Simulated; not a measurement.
Computed with an electronic-structure code on PBE0-D4/def2-TZVP structures; ΔE is electronic, products minus reactants. CBS: MP2 limit from def2 TZ/QZ plus the TZ coupled-cluster correction, frozen cores. Functionals use def2-TZVPP. One conformer a species, not always the lowest.

Reaction (formal exchange of groups at the Si–C bond): `[SiH3][SiH2]CS` + `BN(C)C` → `BN(C)[SiH2][SiH3]` + `CCS`

(1) Is it downhill or uphill in electronic energy at CCSD(T)/CBS, and by how much? (An estimate is asked.)

(2) What do these levels give: PBE-D4, r2SCAN-D4, PBE, r2SCAN, PBE0, HF/def2-TZVPP, MP2/def2-TZVPP, SCS-MP2/def2-TZVPP, CCSD/def2-TZVPP, HF/def2-QZVPP, MP2/CBS(def2), CCSD/CBS(def2)? (Estimate.)

Largest T1 diagnostic among the species: 0.013.

Answers

(1) Computed: Downhill: ΔE = -66.1 kJ/mol.

(2) The program gave: PBE-D4 -55.7, r2SCAN-D4 -62.1, PBE -53.6, r2SCAN -61.5, PBE0 -58.0, HF/def2-TZVPP -71.3, MP2/def2-TZVPP -68.2, SCS-MP2/def2-TZVPP -68.2, CCSD/def2-TZVPP -66.4, HF/def2-QZVPP -71.8, MP2/CBS(def2) -68.9, CCSD/CBS(def2) -67.1 kJ/mol.

In def2-TZVPP, CCSD(T) changes the Hartree–Fock value by +5.9 kJ/mol (the triples alone add +1.0 kJ/mol) and MP2 changes it by +3.1 kJ/mol. From PBE to PBE0 (25 % exact exchange), in def2-TZVPP and without D4, ΔE moves by −4.4 kJ/mol.

Wall times of runs on species here (9 to 15 atoms): PBE-D4/def2-TZVPP single point (4 runs), 1.5 to 6.5 s each; PBE0-D4/def2-TZVP vibrational analysis (3 runs), 50 s to 5 min each. They ran on 2 to 4 threads of various Arm Neoverse and Intel Xeon processors (where recorded). Some hosts were shared with other jobs. The program was a development build.
